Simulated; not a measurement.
Two structures of C₂H₁₀F₂Si, singlet, reached by relaxing down either side of one saddle point (PBE0-D4/def2-TZVP). Energies are electronic, without zero-point energy. Computed with an electronic-structure code (basis: def2-TZVPP and def2-QZVPP); correlated methods freeze the cores. Extrapolation: Hartree–Fock as exp(−7.88 √X), correlation as X^−2.97. First:

```xyz
15
angstrom
Si -1.4394 0.0396 -0.7377
C 0.0894 -1.0613 -0.7670
H -2.6461 -0.8265 -0.6218
H -1.5172 0.7605 -2.0381
C -1.3457 1.2405 0.6859
H 2.6197 0.4951 0.9651
F 2.2803 1.3584 0.8817
H 2.0064 -1.4209 0.2349
F 2.7661 -1.2462 0.7490
H 0.9568 -0.4134 -0.9307
H 0.1549 -1.5870 0.1931
H 0.0468 -1.8019 -1.5671
H -2.1810 1.9438 0.6612
H -0.4122 1.8074 0.6497
H -1.3788 0.7119 1.6419
```

Second:

Si1  (-0.852, 1.386, -0.714)
C2  (0.688, -2.230, -0.451)
H3  (-1.455, 0.395, -1.635)
H4  (-1.274, 2.758, -1.085)
C5  (-1.165, 1.001, 1.065)
H6  (1.910, 0.887, 0.259)
F7  (0.753, 1.330, -0.976)
H8  (1.266, -1.684, 0.294)
F9  (2.349, 0.636, 1.040)
H10  (1.094, -3.236, -0.558)
H11  (-0.354, -2.297, -0.138)
H12  (0.748, -1.715, -1.410)
H13  (-2.238, 1.050, 1.273)
H14  (-0.659, 1.717, 1.716)
H15  (-0.811, 0.000, 1.318)
(Å)

Problem. Which bonds change from the first to the second?

Solution. C₂H₈Si (C[SiH2]C) + HF + HF → CH₅FSi ([CH3][SiH2][F]) + CH₄ + HF; bonds formed: Si1–F7, C2–H8, H6–F9; bonds broken: Si1–C2, H6–F7, H8–F9.

Problem. Give the saddle point's structure and its height above each. (An estimate is asked for; the value comes from the calculation.)

Solution. The calculation gives: 42.90 kcal/mol above the first and 76.12 kcal/mol above the second (CCSD(T) at an estimated basis limit (MP2 extrapolated from triple and quadruple zeta, plus CCSD(T) − MP2 in triple zeta)).
Si1  (-0.685, 0.321, -0.526)
C2  (0.421, -1.445, -0.743)
H3  (-1.893, -0.552, -0.678)
H4  (-0.654, 1.096, -1.781)
C5  (-0.969, 1.163, 1.104)
H6  (1.650, 0.594, 0.390)
F7  (1.322, 1.170, -0.467)
H8  (0.844, -0.832, 0.287)
F9  (1.661, -0.304, 1.183)
H10  (1.471, -1.750, -0.825)
H11  (-0.210, -2.285, -0.470)
H12  (0.206, -1.145, -1.778)
H13  (-1.999, 1.533, 1.094)
H14  (-0.285, 1.989, 1.286)
H15  (-0.881, 0.447, 1.923)
(Å)

No T1 diagnostic of these runs exceeds 0.012.

Labels in which every atom is bracketed show which atoms are joined, not bond orders.

For scale, one of the runs: CCSD(T)/def2-TZVPP, 306 basis functions, launched by `dft run in.yaml --threads 8 --pin off --events-out ev --progress --plain --max-ram 19148MiB`. Hardware: 8 CPU threads of an Intel Xeon, shared host. Wall time 4.4 min; peak host memory 11 GiB.
